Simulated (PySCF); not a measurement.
**Calculated NMR data**

PySCF 2.14 calculation with geometry: GFN2-xTB and GIAO PBE0/pcSseg-1 shieldings; non-relativistic Hamiltonian, single conformer, in vacuum, one averaged value for each set of equivalent atoms.

References, each an isolated molecule treated in the same way: ¹H and ¹³C vs TMS. Splittings of carbon signals by F and P are missing where no couplings were computed. Where no couplings were computed, multiplicities follow the n + 1 count of equivalent neighbours, and m marks all less simple cases (inequivalent or close neighbours, rings, F or P nearby). Acid and N–H amide carbonyl carbons lie up to 10 ppm further downfield in solution (hydrogen bonding). Shifts are as computed. Against solution values, carbons near 30 ppm lie about +3 ppm off and those near 130 ppm about +5 ppm. Of 1211 compounds with measured shifts, 218 miss one by over three times the rms of a fit or turn the order of signals round; such compounds aren't used in these exercises. OH and NH positions are gas-phase values without hydrogen bonding to other molecules.

Compound 1 (C₆H₁₁PSi). ¹H NMR (400 MHz, computed): δ 6.20 (m, 2H), 6.10 (m, 2H), 4.24 (m, 2H), 3.13 (m, 2H), 0.30 (m, 3H). ¹³C{¹H} NMR (computed): δ 133.7, 128.3, 32.4, -8.4. Structure: `C1=CCC=CP1[SiH2]C`.

Compound 2 (C₇H₁₃PSi). ¹H NMR (400 MHz, computed): δ 7.11 (m, 1H), 3.85 (m, 3H), 2.35 (m, 3H), 2.26 (s, 3H), 2.20 (m, 3H). ¹³C{¹H} NMR (computed): δ 152.9, 151.5, 147.3, 145.6, 18.0, 17.4, 16.1. Structure: `Cc1cc(C)p([SiH3])c1C`.

Compound 3 (C₇H₁₃NO₂). ¹H NMR (400 MHz, computed): δ 6.44 (br, 1H), 6.37 (d, 1H), 5.10 (d, 1H), 3.97 (sept, 1H), 3.15 (d, 3H), 1.34 (d, 6H). ¹³C{¹H} NMR (computed): δ 165.4, 156.1, 111.6, 79.9, 25.1, 24.9. Structure: SMILES CNC(=O)/C=C\OC(C)C.

Timing: 3 timed runs behind this (PBE0/pcSseg-1 NMR shielding; inputs of 19 to 23 atoms) took 44 to 95 s of wall time each, on one thread of Arm Neoverse N1 or Arm Neoverse V1. The hosts were shared with other jobs.
